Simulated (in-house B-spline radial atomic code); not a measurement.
Radial electron density of the einsteinium ion Es⁵⁺, [Rn] 5f8. Level of theory: scalar-relativistic (X2C) B3LYP, spin-polarised, spherical fractional occupations, exact exchange averaged over the configuration, Fermi nucleus of rms radius 5.85048 fm; calculated with a B-spline radial code for spherical atoms.

One-electron X2C: radii and densities carry no picture-change correction, so inner-shell <1/r> comes out high (for 1s by about 2 % at Z = 33, 5 % at 54, 10 % at 75, 30 % at 118) and <r> low.

Columns: r (bohr), 4πr²n(r) (electrons per bohr), bar.

```
0.000202    10.17 ##
0.000251    13.16 ###
0.000311    16.82 ####
0.000386    21.36 #####
 0.00048    27.01 ######
0.000596    33.85 #######
0.000739    42.06 #########
0.000918    51.96 ###########
 0.00114    63.56 ##############
 0.00141    76.64 #################
 0.00176    91.87 ####################
 0.00218    107.7 ########################
  0.0027    123.7 ###########################
 0.00336      139 ###############################
 0.00417    151.4 #################################
 0.00517      159 ###################################
 0.00642    160.3 ###################################
 0.00797    154.6 ##################################
  0.0099    143.6 ################################
  0.0123    131.9 #############################
  0.0153    126.9 ############################
  0.0189    134.9 ##############################
  0.0235    157.3 ###################################
  0.0292    184.7 #########################################
  0.0362    199.4 ############################################
   0.045    189.7 ##########################################
  0.0558    165.6 #####################################
  0.0693    156.4 ###################################
   0.086    176.1 #######################################
   0.107    194.1 ###########################################
   0.133    171.2 ######################################
   0.165    130.9 #############################
   0.204    126.7 ############################
   0.254    144.2 ################################
   0.315    124.1 ###########################
   0.391    76.57 #################
   0.485    52.44 ############
   0.602    49.58 ###########
   0.747       41 #########
   0.928     27.7 ######
    1.15     18.6 ####
    1.43     11.8 ###
    1.77    5.832 #
     2.2    1.876 
    2.73    0.365 
    3.39  0.03771 
    4.21  0.00174 
    5.23 3.039e-05
```

On this grid the curve has 4 maxima, near 0.00642, 0.0362, 0.107, 0.254 bohr.

The 5f down radial function P(r) = rR(r), positive near the nucleus:

```csv
r (bohr),P
0.0153,0.001086
0.0235,0.004662
0.0362,0.01861
0.0558,0.06546
0.086,0.1896
0.133,0.4139
0.204,0.572
0.315,0.2884
0.485,-0.4899
0.747,-1.053
1.15,-0.8922
1.77,-0.4191
2.73,-0.0999
4.21,-0.008277
```

The run behind this took 1.3 s (wall time) on one thread (processor not recorded).
